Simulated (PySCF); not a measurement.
Isomers of C7H14SSi, mass 158.059 u with the commonest isotopes. The calculation used PBE0-D3(BJ)/def2-SVP geometry optimisation, gas phase (PySCF). One conformer each, none proved a minimum here; rigid rotors.

Problem. Order these by out-of-plane moment Σ m c² = (Ia + Ib − Ic)/2, smallest first.
A. `[SiH3:1][S:2][C@H:3]1[CH2:4][CH:5]=[CH:6][CH2:7][CH2:8][CH2:9]1` with Si1–S2–C3–C4 -58°, S2–C3–C4–C5 -160°, C3–C4–C5–C6 -58°, C5–C6–C7–C8 57°, C6–C7–C8–C9 -73°
B. `[CH:1]#[C:2][SiH2:3][S:4][CH2:5][C:6]([CH3:7])([CH3:8])[CH3:9]` with C2–Si3–S4–C5 59°, Si3–S4–C5–C6 -173°
C. `[SiH3:1][S:2][C@H:3]1[CH2:4][C@H:5]2[CH2:6][C@H:7]([CH2:8]2)[CH2:9]1` with Si1–S2–C3–C4 166°
D. `[SiH3:1][S:2][C@@H:3]1[CH2:4][CH2:5][C@H:6]2[CH2:7][C@@H:8]1[CH2:9]2` with Si1–S2–C3–C4 -62°

Solution. D (53.48 u·Å²), C (56.84 u·Å²), B (71.39 u·Å²), A (91.12 u·Å²).

Problem. Order these by rotational constant C, smallest first.
A. `[CH:1]#[C:2][SiH2:3][S:4][CH2:5][C:6]([CH3:7])([CH3:8])[CH3:9]` with C2–Si3–S4–C5 59°, Si3–S4–C5–C6 -173°
B. `[SiH3:1][S:2][C@H:3]1[CH2:4][CH:5]=[CH:6][CH2:7][CH2:8][CH2:9]1` with Si1–S2–C3–C4 -58°, S2–C3–C4–C5 -160°, C3–C4–C5–C6 -58°, C5–C6–C7–C8 57°, C6–C7–C8–C9 -73°
C. `[SiH3:1][S:2][C@H:3]1[CH2:4][C@H:5]2[CH2:6][C@H:7]([CH2:8]2)[CH2:9]1` with Si1–S2–C3–C4 166°

Solution. A (539.0 MHz), C (605.5 MHz), B (618.8 MHz).

Problem. Order these by rotational constant B, largest first.
A. `[SiH3:1][S:2][C@@H:3]1[CH2:4][CH2:5][C@H:6]2[CH2:7][C@@H:8]1[CH2:9]2` with Si1–S2–C3–C4 -62°
B. `[CH:1]#[C:2][SiH2:3][S:4][CH2:5][C:6]([CH3:7])([CH3:8])[CH3:9]` with C2–Si3–S4–C5 59°, Si3–S4–C5–C6 -173°
C. `[SiH3:1][S:2][C@H:3]1[CH2:4][CH:5]=[CH:6][CH2:7][CH2:8][CH2:9]1` with Si1–S2–C3–C4 -58°, S2–C3–C4–C5 -160°, C3–C4–C5–C6 -58°, C5–C6–C7–C8 57°, C6–C7–C8–C9 -73°

Solution. A (705.3 MHz), C (662.8 MHz), B (624.3 MHz).

```json
{"SMILES": "[SiH3]S[C@H]1CC=CCCC1", "point group": "C1", "Ia (u·Å²)": "236.48", "Ib (u·Å²)": "762.49", "Ic (u·Å²)": "816.72", "κ": "-0.94", "μa (D)": "1.64", "μb (D)": "0.21", "μc (D)": "0.80"}
{"SMILES": "[SiH3]S[C@@H]1CC[C@H]2C[C@@H]1C2", "point group": "C1", "Ia (u·Å²)": "191.90", "Ib (u·Å²)": "716.54", "Ic (u·Å²)": "801.48", "κ": "-0.93", "μa (D)": "1.31", "μb (D)": "1.08", "μc (D)": "0.51"}
{"SMILES": "C#C[SiH2]SCC(C)(C)C", "point group": "C1", "Ia (u·Å²)": "270.89", "Ib (u·Å²)": "809.54", "Ic (u·Å²)": "937.66", "κ": "-0.87", "μa (D)": "0.45", "μb (D)": "1.58", "μc (D)": "0.66"}
{"SMILES": "[SiH3]S[C@H]1C[C@H]2C[C@H](C2)C1", "point group": "C1", "Ia (u·Å²)": "184.78", "Ib (u·Å²)": "763.59", "Ic (u·Å²)": "834.68", "κ": "-0.95", "μa (D)": "1.35", "μb (D)": "0.94", "μc (D)": "0.59"}
```

Run times: 4 timed runs behind this (PBE0-D3(BJ)/def2-SVP geometry optimisation; inputs of 23 atoms) took 3.1 to 5.7 min of wall time each, on one thread of Arm Neoverse N1 or Arm Neoverse V2. The hosts were shared with other jobs.
